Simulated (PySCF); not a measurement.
C4H10B, charge +1, singlet, at a GFN2-xTB geometry (a state made from the parent by changing its charge), atoms displaced at random by about 0.03 Å a coordinate; B3LYP/STO-3G, gradient in PySCF.

The PySCF input:
```python
from pyscf import gto, scf, dft

mol = gto.Mole()
mol.atom = '''
    C     2.570620   -0.161752    0.315989
    C     1.316787    0.089643   -0.597182
    B     0.003559    0.054294   -0.075694
    C    -1.389604   -0.019785    0.588223
    C    -2.511453   -0.024123   -0.317754
    H     2.518971   -1.032913    0.856456
    H     3.503167    0.037051   -0.260136
    H     2.594928    0.708259    1.133416
    H     1.494455    1.044033   -1.140264
    H     1.433698   -0.698195   -1.418840
    H    -1.514693    0.914919    1.329070
    H    -1.410001   -0.874932    1.261949
    H    -3.506856   -0.133718    0.194151
    H    -2.525000   -0.892790   -1.004958
    H    -2.575262    0.785332   -0.991342
'''
mol.basis = 'sto-3g'
mol.charge = 1
mol.spin = 0
mol.verbose = 4
mol.build()

mf = dft.RKS(mol)
mf.xc = 'b3lyp'
mf.grids.level = 5
mf.kernel()
g = mf.nuc_grad_method()
g.grid_response = True
grad = g.kernel()
```

Output, abridged:

```
PySCF version 2.14.0

[INPUT] verbose = 4
[INPUT] num. atoms = 15
[INPUT] num. electrons = 38
[INPUT] charge = 1
[INPUT] spin (= nelec alpha-beta = 2S) = 0
[INPUT] symmetry False subgroup None
[INPUT] Mole.unit = angstrom
[INPUT] Symbol           X                Y                Z      unit          X                Y                Z       unit  Magmom
[...]
nuclear repulsion = 154.431036229626
number of shells = 25
number of NR pGTOs = 105
number of NR cGTOs = 35
basis = sto-3g
ecp = {}

******** <class 'pyscf.dft.rks.RKS'> ********
method = RKS
initial guess = minao
damping factor = 0
level_shift factor = 0
DIIS = <class 'pyscf.scf.diis.CDIIS'>
diis_start_cycle = 1
diis_space = 8
diis_damp = 0
SCF conv_tol = 1e-09
SCF conv_tol_grad = None
SCF max_cycles = 50
direct_scf = True
direct_scf_tol = 1e-13
XC library pyscf.dft.libxc version 7.1.2
    S. Lehtola, C. Steigemann, M. J. T. Oliveira, and M. A. L. Marques,  SoftwareX 7, 1–5 (2018)
XC functionals = b3lyp
    P. J. Stephens, F. J. Devlin, C. F. Chabalowski, and M. J. Frisch,  J. Phys. Chem. 98, 11623 (1994)
radial grids:
    Treutler-Ahlrichs [JCP 102, 346 (1995); DOI:10.1063/1.469408] (M4) radial grids

becke partition: Becke, JCP 88, 2547 (1988); DOI:10.1063/1.454033
pruning grids: <function nwchem_prune>
grids dens level: 5
symmetrized grids: False
atomic radii adjust function: <function treutler_atomic_radii_adjust>
small_rho_cutoff = 0
Set gradient conv threshold to 3.16228e-05
Initial guess from minao.
tot grids = 450472
init E= -181.256834183113
[...]
cycle= 1 E= -180.784818492699  delta_E= 0.472  |g|= 0.285  |ddm|= 4.51
[...]
cycle= 2 E= -180.783985519609  delta_E= 0.000833  |g|= 0.296  |ddm|= 0.851
[...]
cycle= 3 E= -180.817956215208  delta_E= -0.034  |g|= 0.0248  |ddm|= 0.437
[...]
cycle= 4 E= -180.818139014117  delta_E= -0.000183  |g|= 0.0089  |ddm|= 0.0387
[...]
cycle= 5 E= -180.818165649543  delta_E= -2.66e-05  |g|= 0.00122  |ddm|= 0.0129
[...]
cycle= 6 E= -180.81816614031  delta_E= -4.91e-07  |g|= 0.000362  |ddm|= 0.00203
[...]
cycle= 7 E= -180.818166183139  delta_E= -4.28e-08  |g|= 5.25e-05  |ddm|= 0.000533
[...]
cycle= 8 E= -180.818166184123  delta_E= -9.84e-10  |g|= 1.67e-05  |ddm|= 9.05e-05
[...]
Extra cycle  E= -180.818166184144  delta_E= -2.1e-11  |g|= 1.54e-05  |ddm|= 4.46e-05
converged SCF energy = -180.818166184144

******** <class 'pyscf.grad.rks.Gradients'> for <class 'pyscf.dft.rks.RKS'> ********
unit = Eh/Bohr
grid_response = True
--------------- RKS gradients ---------------
         x                y                z
0 C    -0.0142106114    -0.1311218171    -0.0290906021
1 C    -0.0690260172     0.0170725148     0.0574324622
2 B     0.0712596621     0.0043828879    -0.0451991152
3 C    -0.0681568243    -0.0589449662    -0.0657157854
4 C     0.0981719224     0.0532352648     0.0535247550
5 H    -0.0018859160     0.0680201971    -0.0262732354
6 H     0.0098593567     0.0169598619     0.0004744084
7 H     0.0031949948     0.0400688671     0.0357324459
8 H     0.0032130371    -0.0054434929     0.0002962098
9 H     0.0115170269    -0.0099250538    -0.0088947642
10 H    -0.0140807841     0.0347013699     0.0291950213
11 H    -0.0032589103     0.0180992904    -0.0107970080
12 H    -0.0188560843    -0.0096873042    -0.0006276549
13 H    -0.0078305436     0.0028258513    -0.0057761506
14 H     0.0000896912    -0.0402434711     0.0157190132
----------------------------------------------
```
